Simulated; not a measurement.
Compare A (`BC(C)(C)Cl`) with its isomer B (`BCCCCl`).

Computed with an electronic-structure code on PBE0-D4/def2-TZVP structures; ΔE is electronic, products minus reactants. CCSD(T)/CBS adds triple-zeta CCSD(T) − MP2 to the extrapolated MP2 energy (def2 sets, frozen cores). Functionals use def2-TZVPP. B3LYP here is the variant with VWN-RPA as its local correlation; programs differ in this. One conformer a species, not always the lowest. Close contacts that the SMILES don't draw, and that count in the energies: Cl···B 2.09 Å in `BC(C)(C)Cl`.

A:

```xyz
13

B    -1.184   -0.519   -0.994
C    -0.013    0.014   -0.109
C    -0.203    1.223    0.759
C     1.088   -0.904    0.332
Cl    0.345    0.590   -1.892
H    -1.123   -1.632   -1.426
H    -2.189    0.123   -1.073
H    -0.570    0.877    1.731
H     0.732    1.762    0.929
H    -0.945    1.904    0.343
H     2.028   -0.373    0.500
H     1.250   -1.710   -0.383
H     0.783   -1.353    1.283
```

B:

Z-matrix (Å, degrees):
```
C
C 1 1.520
B 1 1.546 2 118.4
H 1 1.097 2 111.6 3 -132.9
H 1 1.110 2 108.8 3 113.8
C 2 1.511 1 114.3 3 -170.6
H 2 1.094 1 110.1 3 -47.2
H 2 1.097 1 109.7 3 69.5
H 3 1.200 1 121.2 2 18.3
H 3 1.198 1 120.2 2 -165.5
Cl 6 1.790 2 111.9 1 63.9
H 6 1.091 2 111.7 1 -54.9
H 6 1.089 2 111.7 1 -177.2
```

Question: Which is lower in electronic energy at CCSD(T)/CBS, and by how much? (An estimate is asked.)

Answer: Computed: A, by 28.0 kJ/mol.

Question: Give E(B) − E(A) in kJ/mol with B3LYP, CCSD(T)/def2-TZVPP, B2PLYP, PBE-D4, MP2/def2-TZVPP, B3LYP-D4, PBE0-D4. (An estimate is asked.)

Answer: The calculation gave: B3LYP 21.9, CCSD(T)/def2-TZVPP 29.6, B2PLYP 26.1, PBE-D4 39.2, MP2/def2-TZVPP 34.2, B3LYP-D4 27.3, PBE0-D4 32.2. None reverses the order clearly.

Largest T1 diagnostic: 0.011.

From PBE to PBE0 (25 % exact exchange), in def2-TZVPP and without D4, E(B) − E(A) moves by −6.5 kJ/mol. The D4 term adds +5.4 kJ/mol with B3LYP and +2.6 kJ/mol with PBE0; it sums over pairs of atoms, weighted by their polarisabilities, and B3LYP, whose exchange is more repulsive, gets the larger term.

Wall-clock times of runs on species here (13 atoms): PBE-D4/def2-TZVPP single point (2 runs), 2.8 to 2.9 s each; PBE0-D4/def2-TZVPP single point (2 runs), 3.3 s each; B3LYP-D4/def2-TZVPP single point (2 runs), 5.5 to 6 s each; PBE0-D4/def2-TZVP relaxation (2 runs), 31 to 33 s each; CCSD(T)/def2-TZVPP single point (2 runs), 3.1 to 3.4 min each. They ran on 4 threads of Arm Neoverse V1 or Arm Neoverse V2. The hosts were shared, so the times are rough. The program was a development build.
